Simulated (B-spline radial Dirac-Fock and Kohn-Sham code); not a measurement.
# The In-like isoelectronic sequence (49 electrons), Z = 91 to 103

Calculated with an atomic code on a B-spline grid, using relaxed Dirac-Fock hole states (ΔSCF) with Breit and QED corrections and a finite nucleus. Binding energies in eV, tabulated ground configurations ([Kr] 4d10 4f3 throughout). Correlation and solid-state effects are left out.

```
  ion    2p1/2    2p3/2   3p3/2   3d3/2  outermost level  NIST ionisation energy
Pa⁴²⁺  22118.5  18535.8  5947.2  5387.6      1968.6 (4f)              1980 ± 100
 U⁴³⁺  22824.4  19042.4  6144.3  5575.6      2054.1 (4f)              2070 ± 100
Np⁴⁴⁺  23547.6  19556.2  6344.7  5766.9      2141.4 (4f)              2140 ± 110
Pu⁴⁵⁺  24288.2  20077.4  6548.5  5961.6      2230.4 (4f)              2230 ± 110
Am⁴⁶⁺  25047.1  20605.9  6755.7  6159.6      2321.1 (4f)              2320 ± 110
Cm⁴⁷⁺  25824.9  21141.8  6966.4  6361.0      2413.5 (4f)              2410 ± 120
Bk⁴⁸⁺  26621.8  21684.9  7180.5  6565.9      2507.6 (4f)              2490 ± 120
Cf⁴⁹⁺  27438.7  22235.5  7398.0  6774.1      2603.5 (4f)              2580 ± 120
Es⁵⁰⁺  28276.2  22793.5  7619.0  6985.7      2701.0 (4f)              2680 ± 140
Fm⁵¹⁺  29134.9  23358.8  7843.5  7200.7      2800.2 (4f)              2760 ± 140
Md⁵²⁺        ?        ?       ?       ?                ?                       ?
No⁵³⁺  30919.2  24511.6  8302.9  7641.1      3003.8 (4f)              2950 ± 150
Lr⁵⁴⁺  31846.3  25099.2  8537.9  7866.5      3108.2 (4f)              3060 ± 150
```

Q: Fill in the row of Md⁵²⁺.

A: 2p1/2 30015.6, 2p3/2 23931.5, 3p3/2 8071.5, 3d3/2 7419.2, outermost 2901.2 (4f), NIST 2860 ± 150 eV.

NIST's values are for the lowest levels; a dash marks a value that is missing or belongs to another shell. Their kind here: theoretical. Where a p, d or f shell is open in either ion the computed value averages over both j values and all terms, while the table refers to the lowest levels; that difference holds spin-orbit splitting (largest in heavy or highly charged ions), term energies where several electrons share open shells, and correlation, and it can reach 10 % or more.
